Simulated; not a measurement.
Rb4+, configuration [Ar] 3d10 4s1.5 4p3 4f0.5 (fractional occupations, a model configuration). All-electron calculation, Dirac Kohn-Sham, PBEsol, spin-unpolarised, spherical densities, point nucleus; open shells fill j = l - 1/2 first. Program: a radial shooting solver on a logarithmic mesh with Libxc functionals.

Spin-orbit splittings of the eigenvalues, e(l+1/2) - e(l-1/2), with zeta = 2 splitting/(2l+1) and mean radii in bohr:

shell	occ.	splitting (eV)	zeta (eV)	<r> j=l-1/2	<r> j=l+1/2
2p	6	60.74	40.49	0.1523	0.1564
3p	6	9.165	6.110	0.5108	0.5212
3d	10	1.565	0.6260	0.5197	0.5233
4p	3	1.230	0.8197	1.480	1.504
4d	0	0.1442	0.05770	1.928	1.936
4f	0.5	0.002164	0.0006183	3.149	3.150
5p	0	0.3072	0.2048	3.298	3.337
5f	0	0.001231	0.0003518	5.934	5.935

The calculation behind this took 0.14 s (wall time) on one thread (processor not recorded).
